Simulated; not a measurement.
Results of a calculation; reference values are marked as such.
All-electron atom: Lr63+ in [Kr] 4d4.

Code: a radial shooting solver on a logarithmic mesh with Libxc functionals. Model: scalar-relativistic Kohn-Sham, SCAN, spin-polarised, spherical densities, finite nucleus; open shells are filled with parallel spins first (spin-orbit coupling, left out, can overturn this in heavy ions); meta-GGA in the generalised Kohn-Sham scheme; Fermi nuclear charge, rms radius 5.95 fm (estimated from 0.836 A^(1/3) + 0.57 fm).

Energy parts (hartree):
part                       energy
total                 -34205.0592
kinetic                43286.1151
electron-nucleus      -83027.4820
Hartree                 5963.0138
exchange-correlation    -426.7061

Orbitals (lengths in bohr, moments of r in powers of bohr):
| orbital | occ. | eigenvalue (hartree) | <1/r> | <r^2> |
|---|---|---|---|---|
| 1s up | 1 | -5793.858 | 153.0 | 0.0001868 |
| 1s down | 1 | -5793.842 | 153.0 | 0.0001868 |
| 2s up | 1 | -1245.978 | 36.20 | 0.002742 |
| 2s down | 1 | -1245.757 | 36.20 | 0.002742 |
| 2p up | 3 | -1015.344 | 28.01 | 0.002635 |
| 2p down | 3 | -1015.118 | 28.02 | 0.002634 |
| 3s up | 1 | -423.6272 | 13.32 | 0.01728 |
| 3s down | 1 | -423.4837 | 13.31 | 0.01727 |
| 3p up | 3 | -360.3232 | 11.08 | 0.01935 |
| 3p down | 3 | -360.1577 | 11.08 | 0.01933 |
| 3d up | 5 | -316.1252 | 10.10 | 0.01616 |
| 3d down | 5 | -315.8657 | 10.10 | 0.01615 |
| 4s up | 1 | -197.8781 | 6.310 | 0.06892 |
| 4s down | 1 | -196.9781 | 6.310 | 0.06898 |
| 4p up | 3 | -174.8836 | 5.496 | 0.07888 |
| 4p down | 3 | -174.0061 | 5.490 | 0.07901 |
| 4d up | 4 | -157.1765 | 5.070 | 0.07881 |

The highest occupied level is 4d up at -4277.0 eV. The spin density at the nucleus is -154.4 e/bohr^3 (1s -57.4, 2s -192.4, 3s 131.8, 4s -36.3).

Empty levels of this run are not shown, since the potential may be unsettled where no density lies.

Time and hardware: the run behind this needed 0.2 s of wall time on one thread (processor not recorded).
